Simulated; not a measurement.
## C3H2F4 ((1e)-1,3,3,3-tetrafluoro-1-propene): methods side by side

C3H2F4, singlet, SMILES `F/C=C/C(F)(F)F`. Each level relaxes the structure for itself.

Quantity: the zero-point energy at each level's own minimum, in kJ/mol. The values are calculated.

| level | kind | program | value (kJ/mol) |
| --- | --- | --- | --- |
| HF/STO-3G | Hartree–Fock | unnamed code | 149.0 |
| HF/3-21G | Hartree–Fock | unnamed code | 143.7 |
| HF/6-31G* (Cartesian functions) | Hartree–Fock | unnamed code | 143.7 |
| PBE/def2-SVP | GGA | unnamed code | 127.3 |
| B3LYP/6-31G* (Cartesian functions) | global hybrid | unnamed code | 131.6 |
| PBE0-D4/def2-TZVP | global hybrid | unnamed code | 131.8 |
| MP2/6-31G* (Cartesian functions) | perturbation theory | unnamed code | 133.7 |

Harmonic and unscaled. The values span 127.3 to 149.0 kJ/mol.

Time and hardware: 7 timed runs behind this (inputs of 9 atoms) needed 41 s to 7.6 min of wall time each (median 2.1 min), on one thread of Arm Neoverse V1 or Intel Xeon at 2.3 GHz. The hosts were shared, so the times are rough. The program was a development build.
